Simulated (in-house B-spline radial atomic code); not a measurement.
# Ionising Bk⁷⁺ with different functionals

Computed with a B-spline radial code for spherical atoms: four-component Dirac-Coulomb Hamiltonian, Fermi nucleus of rms radius 5.81532 fm, spin-restricted, spherical fractional occupations for the functionals. The ionisation energy is the difference of two self-consistent energies, [Rn] 5f4 → [Xe] 4f14 5d10 5f6 6s2 6p3, without Breit or QED terms; ε is the level of the shell that loses the electron (mean over j). The two configurations differ by more than the removed electron. The electron is taken from both j subshells in proportion to 2j + 1, so the result is a j average, not the step between ground levels.

Hybrids are left out here: with spherical fractional occupations of an open shell their exact exchange keeps a self-interaction that integer-occupation calculations don't have.

| method | rung | ΔSCF (eV) | -ε(6p) (eV) |
| --- | --- | --- | --- |
| LDA VWN5 | LDA | 141.26 | 112.39 |
| relativistic LDA | LDA | 140.23 | 112.20 |
| LDA PW92 | LDA | 141.25 | 112.38 |
| LDA exchange-only | LDA | 139.94 | 110.62 |
| PBE | GGA | 140.57 | 112.06 |
| PBEsol | GGA | 140.79 | 112.14 |
| BLYP | GGA | 140.67 | 111.83 |
| RPBE | GGA | 140.40 | 112.00 |
| PW91 | GGA | 140.74 | 112.15 |
| BP86 | GGA | 140.85 | 112.19 |
| AM05 | GGA | 140.81 | 112.18 |
| OLYP | GGA | 140.07 | 112.36 |

**Question.** How do they compare with the NIST value?

**Answer.** NIST lists 114 eV ± 6 (tabulated theory, ground level to ground level). Errors run from +25.94 to +27.26 eV. The correlated functionals all miss on the same side by more than they spread, so the cause is common to them (Breit-QED terms, spin polarisation, the choice among j levels, multiplet and fine-structure energies, or a listed next ion that isn't the cheapest removal here) and closeness doesn't rank the functionals.

Timing: 12 timed runs behind this needed 3.7 to 4.4 s of wall time each (median 4.1 s), on one thread (processor not recorded).
